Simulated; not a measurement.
The gradient vanishes at this geometry of HfCl4.

```xyz
5

Hf     0.0000     0.0000     0.0000
Cl     2.3805     0.0000     0.0000
Cl     0.0000     2.3805     0.0000
Cl    -2.3805     0.0000     0.0000
Cl     0.0000    -2.3805     0.0000
```
Charge 0, spin multiplicity 1.

Task: Is this stationary point a minimum or a saddle point for PBE/def2-TZVP with def2 ECPs, restricted as run? Give the evidence from the Hessian.

Result: First-order saddle, 109i cm⁻¹. Modes (cm⁻¹): 109i, 33, 124, 124, 168, 313 (the lowest ones). The lowest imaginary mode moves mainly Cl2, Cl3, Cl4, Cl5. Stepping along it and relaxing lowers the energy by 50.7 kcal/mol: the bonds are kept, in a shape that is tetrahedral (that point against this one: Cl–Hf 2.33 against 2.38 Å; sorted bond angles differing by up to 71°), and the point group is then Td (minimum). Spin–orbit coupling is left out, which matters for heavy atoms.
